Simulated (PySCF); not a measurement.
# Telling isomers of C6H4N2O apart by NMR

- NMR shieldings at PBE0/pcSseg-1/GIAO
- geometry from GFN2-xTB
- J couplings at B3LYP/pcJ-1 (spin–dipole term left out of most H,H and C,H couplings)
- program: PySCF 2.14.0 with density-fitted response routines
- non-relativistic Hamiltonian, one averaged value for each set of equivalent atoms, no solvent, one conformer

Shifts are taken against calculated references (same method and geometry level): 1H (σ = 31.72 ppm) and 13C (σ = 186.93 ppm) against TMS. Multiplet labels drop J under 1 Hz and among equivalent protons, and merge close values. Unscaled 3J(H,H) run several per cent high. Where no couplings were computed, multiplicities follow the n + 1 count of equivalent neighbours, and m marks all less simple cases (inequivalent or close neighbours, rings, F or P nearby). Shifts are as computed. Against solution values, carbons near 30 ppm lie about +3 ppm off and those near 130 ppm about +5 ppm. Of 1211 compounds with measured shifts, 218 miss one by over three times the rms of a fit or turn the order of signals round; such compounds aren't used in these exercises.

(1) Tabulate the signals of `N#Cc1ccc[n+]([O-])c1`, `N#Cc1cc[n+]([O-])cc1` and their relative energies.

(2) What is the quickest way to tell N#Cc1ccc[n+]([O-])c1 from N#Cc1cc[n+]([O-])cc1?

Results:

(1) 
| SMILES | carbon types | δC | δH | E rel. (kcal/mol) |
| --- | --- | --- | --- | --- |
| N#Cc1ccc[n+]([O-])c1 | 2×C 4×CH | 148.4, 148.2, 133.2, 129.3, 120.9, 119.1 | 8.48 (dd, 1H), 8.42 (dd, 1H), 7.46 (dd, 1H), 7.21 (dd, 1H) | 2.5 |
| N#Cc1cc[n+]([O-])cc1 | 2×C 4×CH | 145.1, 137.6, 122.4, 107.3 | 8.34 (d, 2H), 7.64 (d, 2H) | 0.0 |

Energies are electronic energies at PBE0/pcSseg-1 on these geometries, without zero-point or thermal terms, each for the one conformer computed, which needn't be the lowest.

(2) Count the carbon signals: 6 against 4. The first has an aromatic CH at 129.3 ppm, the second a substituted aromatic carbon (C) at 107.3 ppm. Their most deshielded carbons lie at 148.4 and 145.1 ppm.

Wall times with 13 atoms in the input: PBE0/pcSseg-1 NMR shielding (2 runs), 23 to 50 s each; B3LYP/pcJ-1 indirect spin-spin coupling, 62 s. They ran on one thread of Arm Neoverse N1 (where recorded). The times give a sense of scale, and aren't a controlled comparison. Some hosts were shared with other jobs, which can slow a run.
